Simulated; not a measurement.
The gradient vanishes at this geometry of [boroxine]+.

```xyz
9

B     -0.6467     1.2647     0.2662
O     -1.2341     0.0223     0.2115
B     -0.7437    -1.2408    -0.0270
O      0.6463    -1.2064    -0.2594
B      1.3124    -0.0231    -0.2264
O      0.7388     1.1836     0.0200
H     -1.2184     2.2870     0.4907
H     -1.3917    -2.2414    -0.0392
H      2.5370    -0.0460    -0.4365
```
Charge +1, spin multiplicity 2.

Q: Minimum or saddle, according to PBE/def2-TZVP, unrestricted as run?

A: First-order saddle, 144i cm⁻¹. Modes (cm⁻¹): 144i, 213, 244, 294, 532, 625, 747, 803, 804, 812, 874, 908 (the lowest ones). The lowest imaginary mode moves mainly B1, B3, O4, O6, H7. Stepping along it and relaxing lowers the energy by 0.17 kcal/mol: the bonds are kept (that point against this one: sorted bond angles differing by up to 9°), and the point group is then C2v (minimum). At the final point <S²> = 0.75.
